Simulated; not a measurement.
`C[Se][AlH][OH]` + `O[BH][AlH2]` → `[OH][AlH][OH]` + `C[Se][BH][AlH2]`  (redistribution)

Gas-phase electronic energies from the program, PBE0-D4/def2-TZVP geometries. CBS: MP2 limit from def2 TZ/QZ plus the TZ coupled-cluster correction, frozen cores. This one scheme is used for every species. For Se outer-core shells are correlated without core-valence functions, which leaves a few kJ/mol of doubt a bond. Scalar relativity is left out up to krypton. Each species was taken in one conformer, which may not be the lowest.

`C[Se][AlH][OH]`:

Z-matrix (Å, degrees):
```
C
Se 1 1.966
H 1 1.089 2 110.8
H 1 1.088 2 108.2 3 120.3
H 1 1.087 2 108.2 3 -120.3
Al 2 2.306 1 96.9 3 -0.7
O 6 1.691 2 121.5 1 -179.8
H 6 1.576 2 119.8 1 0.2
H 7 0.955 6 125.1 2 0.1
```

`O[BH][AlH2]`:

Z-matrix (Å, degrees):
```
B
Al 1 2.147
O 1 1.358 2 119.1
H 1 1.212 2 123.6 3 -180.0
H 2 1.595 1 121.6 3 91.6
H 2 1.595 1 121.6 3 -90.9
H 3 0.962 1 113.8 2 -180.0
```

`[OH][AlH][OH]`:

```xyz
6

O     0.585   -1.352    0.327
Al   -0.364   -0.169   -0.422
O    -0.322    1.474   -0.021
H     1.219   -1.214    1.027
H    -1.342   -0.622   -1.556
H     0.225    1.883    0.646
```

`C[Se][BH][AlH2]`:

```xyz
10

C    -0.873   -1.122    0.999
Se    0.765   -1.699    0.099
B     1.320   -0.156   -0.838
Al    0.276    1.674   -0.795
H    -1.264   -1.970    1.558
H    -0.646   -0.311    1.690
H    -1.608   -0.811    0.258
H     2.332   -0.372   -1.444
H     0.586    2.780    0.311
H    -0.888    1.989   -1.837
```

```
          species  CCSD(T)/def2-TZVPP energy (Eh)
 `C[Se][AlH][OH]`                     -2758.38967
    `O[BH][AlH2]`                      -344.31785
  `[OH][AlH][OH]`                      -394.18309
`C[Se][BH][AlH2]`                     -2708.52665
```

(1) Work out ΔE.

Largest T1 diagnostic among the species: 0.014.

Answers

(1) ΔE = (-394.18309) + (-2708.52665) − (-2758.38967) − (-344.31785) = -0.00222 Eh = -1.4 kcal/mol. CCSD(T)/CBS gives -1.4 kcal/mol.

The D4 term adds −0.9 kcal/mol with B3LYP and −0.5 kcal/mol with PBE0; it sums over pairs of atoms, weighted by their polarisabilities, and B3LYP, whose exchange is more repulsive, gets the larger term. From PBE to PBE0 (25 % exact exchange), in def2-TZVPP and without D4, ΔE moves by +0.8 kcal/mol. In def2-TZVPP, CCSD(T) changes the Hartree–Fock value by −5.2 kcal/mol (the triples alone add −0.7 kcal/mol) and MP2 changes it by −6.2 kcal/mol.

B3LYP here is the variant with VWN-RPA as its local correlation; programs differ in this.

Wall times of runs on species here (6 to 10 atoms): PBE0-D4/def2-TZVPP single point (4 runs), 0.45 to 2.2 s each; PBE0-D4/def2-TZVP relaxation (4 runs), 2.6 to 47 s each; PBE0-D4/def2-TZVP vibrational analysis (2 runs), 11 to 17 s each; CCSD(T)/def2-TZVPP single point (4 runs), 2.7 to 82 s each. They ran on 2 to 4 threads of various AMD EPYC, Arm Neoverse and Intel Xeon processors. The hosts were shared, so the times are rough. The program was a development build.
